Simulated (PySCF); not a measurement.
Species: C8H11 (doublet state).
Cartesian coordinates in Å at the GFN2-xTB level; atoms count from 1:
```
atom  x, y, z in Å
C1     0.574    0.722    2.407
C2     0.224    0.234    1.371
C3    -0.187   -0.399    0.131
C4    -0.834   -1.752    0.456
C5    -1.150    0.453   -0.649
C6    -1.372    1.738   -0.444
C7     1.098   -0.653   -0.759
C8     1.820    0.572   -1.098
H9     0.875    1.160    3.311
H10   -1.725   -1.600    1.062
H11   -0.142   -2.381    1.013
H12   -1.117   -2.268   -0.459
H13   -1.658   -0.072   -1.448
H14   -2.064    2.296   -1.052
H15   -0.871    2.280    0.341
H16    1.737   -1.330   -0.187
H17    0.752   -1.161   -1.663
H18    1.528    1.160   -1.947
H19    2.502    1.008   -0.393
```

The hyperfine couplings belong to this conformer and change with its torsions.

The species is `C#C[C@@](C)(C=C)C[CH2]` [radical].

Method used: UKS B3LYP, pcH-1 on C H, non-relativistic, mean-field spin-orbit, GIAO (PySCF). One conformer (not necessarily the lowest) at the GFN2-xTB geometry, without solvent, vibrations or thermal averaging. Couplings are sensitive to structure, and on GFN2-xTB geometries they can be far from those on DFT ones. The SCF solution wasn't tested for stability.

Principal values of hyperfine tensors in MHz (contact and dipolar terms together), for some of the nuclei:

```csv
atom,isotope,A1,A2,A3
C8,13C,18.10,18.94,259.85
C3,13C,75.28,75.72,97.90
H19,1H,-99.81,-61.55,-21.59
H18,1H,-99.20,-60.93,-20.91
H17,1H,26.09,26.88,40.83
C7,13C,-32.28,-32.14,-27.57
H10,1H,4.77,5.66,8.07
C2,13C,-5.13,-3.99,-2.05
```

Task: Give the isotropic coupling of each nucleus in MHz and in mT (g = 2.0026), and the anisotropic part.

Result: a_iso is a third of the trace, T = A − a_iso, and a(mT) = a(MHz)/(g × 13.996).

```
atom  a_iso (MHz)  a_iso (mT)      T1      T2      T3
  C8        98.96       3.531  -80.86  -80.02  160.89
  C3        82.96       2.960   -7.69   -7.24   14.93
 H19       -60.98      -2.176  -38.82   -0.57   39.39
 H18       -60.35      -2.153  -38.85   -0.58   39.43
 H17        31.27       1.115   -5.17   -4.39    9.56
  C7       -30.66      -1.094   -1.62   -1.48    3.09
 H10         6.17       0.220   -1.40   -0.50    1.91
  C2        -3.72      -0.133   -1.41   -0.26    1.67
```

Task: What spin density at the nucleus of C7 lies behind its contact coupling (g_N = 1.40482)?

Result: a_FC = (2μ0/3) gₑ μB g_N μN ρ(0)/(2S·h) = 800.24 MHz × g_N × ρ(0)/(2S), with ρ in bohr⁻³. With a_FC = -30.66 MHz and 2S = 1, ρ(0) = -0.02728 bohr⁻³.

Task: H16 (1H, g_N = 5.58569) isn't in the table. Its spin density at the nucleus is 0.008472 bohr⁻³. What is its contact coupling?

Result: By the same relation, a_FC = 37.9 MHz. Its full tensor has the principal values 32.68, 33.42, 47.52 MHz.

Task: Name the largest traceless tensor T of the table and describe it.

Result: C8: -80.9, -80.0, 160.9 MHz, axial, in the ratio −1:−1:+2, the form that spin in one p orbital centred on that nucleus gives.

Task: In a single crystal, with the field along each principal axis of the tensor of C8 in turn, what first-order splitting does this nucleus give (isotropic g, quadrupole terms neglected)?

Result: 2 lines (I = 1/2), spaced by |A_i|/(g × 13.996): 0.65, 0.68, 9.27 mT along the axes of A1, A2 and A3.

Cost: the PySCF run behind this (19 atoms in its input) needed 96 s on one thread of Arm Neoverse V2, with a peak memory of 1 GiB. The host was shared, so the time is rough.
